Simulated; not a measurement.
A set of 12 reactions (hydrolysis), with CCSD(T)/CBS values in kJ/mol:

| reaction | ΔE |
| --- | --- |
| `O[SiH2][O][GeH3]` + H₂O → `O[SiH2]O` + `[OH][GeH3]` | 20.2 |
| `[SiH3][SiH2]C[TeH]` + H₂O → `O[SiH2]C[TeH]` + SiH₄ | -92.9 |
| `[CH3][Ta]([OH])([OH])=[S]` + H₂O → `[OH][Ta]([OH])([OH])=[S]` + CH₄ | -143.6 |
| `C[BH][GeH2][SiH3]` + H₂O → `[OH][GeH2][SiH3]` + `BC` | -6.3 |
| `C=NC(N)(F)F` + H₂O → `C=NC(N)(O)F` + H–F | 0.1 |
| `BSCB[SiH3]` + H₂O → `OB[SiH3]` + `BSC` | -131.5 |
| `C=C([SiH3])SS` + H₂O → `C=C(O)[SiH3]` + `SS` | 56.2 |
| `[AlH2][CH](S)O[SiH3]` + H₂O → `OC(S)O[SiH3]` + `[AlH3]` | 70.1 |
| `O=C=[N][Ga]([Cl])[Cl]` + H₂O → `[OH][Ga]([Cl])[Cl]` + `N=C=O` | 20.8 |
| `[SiH3][NH][SnH2][SiH3]` + H₂O → `[OH][SnH2][NH][SiH3]` + SiH₄ | -0.7 |
| `C[S][Zn][SH]` + H₂O → `C[S][Zn][OH]` + H₂S | 60.7 |
| `OC(F)(Cl)Cl` + H₂O → `OC(O)(Cl)Cl` + H–F | -9.7 |

Calculated with an electronic-structure code (gas phase, PBE0-D4/def2-TZVP geometries, no zero-point term in ΔE). CCSD(T)/CBS adds triple-zeta CCSD(T) − MP2 to the extrapolated MP2 energy (def2 sets, frozen cores). This one scheme is used for every species. Functionals use def2-TZVPP. B3LYP here is the variant with VWN-RPA as its local correlation; programs differ in this. Elements past krypton have def2 core potentials. For Ga, Ge, Sn, Ta, Te outer-core shells are correlated without core-valence functions, which leaves a few kJ/mol of doubt a bond. Scalar relativity is left out up to krypton. One conformer a species, not always the lowest.

Problem. Give the mean, mean absolute and largest difference (level minus CCSD(T)/CBS, kJ/mol) for: PBE-D4, r2SCAN-D4, ωB97X-V, B2PLYP, r2SCAN, PBE0, B3LYP, HF/def2-TZVPP, SCS-MP2/def2-TZVPP, HF/def2-QZVPP, SCS-MP2/def2-QZVPP, HF/CBS(def2), MP2/CBS(def2), CCSD/CBS(def2). (Best estimate.)

Solution. Computed: 
```tsv
level	mean	mean absolute	largest
PBE-D4	0.7	6.9	16.8
r2SCAN-D4	-3.4	6.4	-13.1
ωB97X-V	-6.5	8.6	-16.5
B2PLYP	-8.2	10.0	-15.2
r2SCAN	-4.4	7.5	-13.7
PBE0	-1.8	6.7	-16.3
B3LYP	-9.9	13.2	-25.7
HF/def2-TZVPP	-14.3	19.3	-39.2
SCS-MP2/def2-TZVPP	-6.7	6.8	-16.2
HF/def2-QZVPP	-14.5	19.2	-38.5
SCS-MP2/def2-QZVPP	-4.9	5.1	-13.9
HF/CBS(def2)	-14.5	19.2	-38.4
MP2/CBS(def2)	1.0	3.4	13.9
CCSD/CBS(def2)	-1.3	1.9	-5.3
```

The largest T1 diagnostic in the set is 0.020, for `[OH][Ta]([OH])([OH])=[S]` (customary mark 0.02).

CCSD(T)/CBS is a level of theory with its own doubt, and the functionals carry their triple-zeta basis error, so these figures describe this set and don't rank the functionals.

Wall times of runs on species here (2 to 13 atoms): PBE-D4/def2-TZVPP single point (35 runs), 0.2 to 4.5 s each; r2SCAN-D4/def2-TZVPP single point (35 runs), 0.45 to 10 s each; wB97X-V/def2-TZVPP single point (35 runs), 0.4 to 15 s each; MP2/def2-QZVPP single point (23 runs), 4.9 to 36 s each; PBE0-D4/def2-TZVP relaxation (35 runs), 0.6 s to 4.9 min each; CCSD(T)/def2-TZVPP single point (33 runs), 0.25 s to 6.5 min each. They ran on 2 to 4 threads of various AMD EPYC, Arm Neoverse and Intel Xeon processors (where recorded). Some hosts were shared, so the times are rough. The program was a development build.
